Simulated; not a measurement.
Problem. Calculated with a radial shooting solver on a logarithmic mesh with Libxc functionals: scalar-relativistic Kohn-Sham, LB94 model potential, spin-polarised, spherical densities, finite nucleus; open shells are filled with parallel spins first (spin-orbit coupling, left out, can overturn this in heavy ions); Fermi nuclear charge, rms radius of each element as measured or else 0.836 A^(1/3) + 0.57 fm. Response by self-consistent Sternheimer equations with the Hartree and adiabatic LDA kernel, the relativistic mass of each level held fixed and spin-orbit coupling left out. For heavy and open-shell atoms this level of theory can miss by tens of per cent. Estimate the static dipole polarisabilities of Bk+ ([Rn] 5f9 7s1) and Cu+ ([Ar] 3d10) and the C6 coefficients of the three pairs.

Solution. alpha = 41.02 and 5.923 bohr^3; C6 = 358.1 (Bk+-Bk+), 78.63 (Bk+-Cu+), 19.56 (Cu+-Cu+) hartree bohr^6.

Of two timed runs behind this, the shorter took 0.79 s of wall time and the longer 3.1 s, on one thread (processor not recorded).
